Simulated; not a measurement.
The nobelium ion No+, 101 electrons, occupied as [Rn] 5f14 7s1 (the NIST ground configuration).

All-electron calculation, scalar-relativistic Kohn-Sham, PBE, spin-polarised, spherical densities, finite nucleus; open shells are filled with parallel spins first (spin-orbit coupling, left out, can overturn this in heavy ions); Fermi nuclear charge, rms radius 5.9 fm (estimated from 0.836 A^(1/3) + 0.57 fm). Program: a radial shooting solver on a logarithmic mesh with Libxc functionals.

Energy parts (hartree):
total: -36541.4083
kinetic: 45155.9716
electron-nucleus: -94510.2958
Hartree: 13384.3410
exchange-correlation: -571.4251

Orbitals (lengths in bohr, moments of r in powers of bohr; r(max) is where P^2 peaks):
orbital,occ.,eigenvalue (hartree),<r^4>,<r^2>,r(max)
1s up,1,-5510.377,1.106e-07,0.0001927,0.006633
1s down,1,-5510.377,1.106e-07,0.0001927,0.006633
2s up,1,-1073.797,0.00001432,0.002838,0.04084
2s down,1,-1073.797,0.00001432,0.002838,0.04084
2p up,3,-854.9021,0.00001473,0.002706,0.03612
2p down,3,-854.9019,0.00001473,0.002706,0.03612
3s down,1,-279.8111,0.0005037,0.01824,0.1166
3s up,1,-279.8111,0.0005037,0.01824,0.1166
3p down,3,-220.4267,0.0006587,0.02052,0.1221
3p up,3,-220.4266,0.0006587,0.02052,0.1221
3d down,5,-176.9287,0.0005177,0.01727,0.1004
3d up,5,-176.9287,0.0005177,0.01727,0.1004
4s up,1,-75.44810,0.009679,0.08242,0.2585
4s down,1,-75.44798,0.009679,0.08242,0.2585
4p up,3,-56.13763,0.01430,0.09938,0.2815
4p down,3,-56.13746,0.01430,0.09938,0.2815
4d up,5,-39.55777,0.01751,0.1073,0.2839
4d down,5,-39.55758,0.01751,0.1073,0.2839
4f up,7,-23.00752,0.01737,0.1005,0.2421
4f down,7,-23.00740,0.01737,0.1005,0.2421
5s down,1,-17.59816,0.1544,0.3328,0.5236
5s up,1,-17.59805,0.1544,0.3328,0.5236
5p down,3,-11.37030,0.2664,0.4331,0.5884
5p up,3,-11.37014,0.2664,0.4332,0.5884
5d up,5,-5.64295,0.5098,0.5824,0.6544
5d down,5,-5.64293,0.5096,0.5823,0.6544
6s up,1,-2.59807,3.862,1.630,1.097
6s down,1,-2.59648,3.839,1.627,1.096
6p up,3,-1.20266,11.90,2.769,1.353
6p down,3,-1.19655,11.59,2.740,1.351
5f up,7,-0.47175,4.717,1.394,0.7847
5f down,7,-0.46983,4.447,1.372,0.7845
7s up,1,-0.37120,257.6,13.03,2.941
7s down,0,-0.34012,241.6,12.63,2.923

The highest occupied level is 7s up at -10.101 eV. Summed over all electrons, <r^2> = 64.86 bohr^2, which gives a Langevin (diamagnetic) susceptibility term of -51.4 x 10^-6 cm^3/mol. The density falls to 0.001 e/bohr^3 at r = 4.28 bohr. The electron density at the nucleus is 1.637e+07 e/bohr^3 (large components only).

The calculation behind this needed 0.24 s (wall time) on one thread (processor not recorded).
